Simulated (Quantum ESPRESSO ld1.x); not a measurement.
The numbers below are computed, except where a source is named.
The mendelevium ion Md+, 100 electrons, occupied as [Rn] 5f13 7p1 (not the ground configuration). Code: ld1.x of Quantum ESPRESSO 7.5. Model: scalar-relativistic Kohn-Sham, PBE, spin-unpolarised, spherical densities, point nucleus.

Normalised radial functions P(r) = r R(r), r in bohr:

```
   r/bohr * 6p, o 5f (the largest magnitude, 1.04, reaches the edge; | marks zero, & curves that meet)
0.0008127                             &
  0.00113                             &
 0.001572                             &
 0.002187                             &
 0.003042                             &
  0.00419                             o*
 0.005828                             o*
 0.008106                             o *
  0.01128                             o  *
  0.01568                             o   *
   0.0216                             o   *
  0.03004                             o   *
  0.04179                             |o *
  0.05813                            *| o
  0.08085                        *    |   o
   0.1125                        *    |       o
   0.1549                             |*           o
   0.2154                             |       *     o
   0.2997                             |   *   o
   0.4168                    * o      |
   0.5798        o         *          |
   0.8064  o                          |    *
    1.111      o                      |                    *
    1.545              o              |                      *
    2.149                     o       |              *
    2.989                          o  |     *
    4.157                            o|*
    5.783                             &
    7.964                             &
    11.08                             &
    15.41                             &
```

6p: eigenvalue -34.074 eV, 4 radial nodes at r = 0.0524, 0.149, 0.337, 0.747 bohr, <r> = 1.58 bohr, 90 % of the charge inside 2.29 bohr. 5f: eigenvalue -14.181 eV, 1 radial node at r = 0.363 bohr, <r> = 1.08 bohr, 90 % of the charge inside 1.74 bohr.

The calculation behind this needed 0.75 s (wall time) on one thread (processor not recorded).
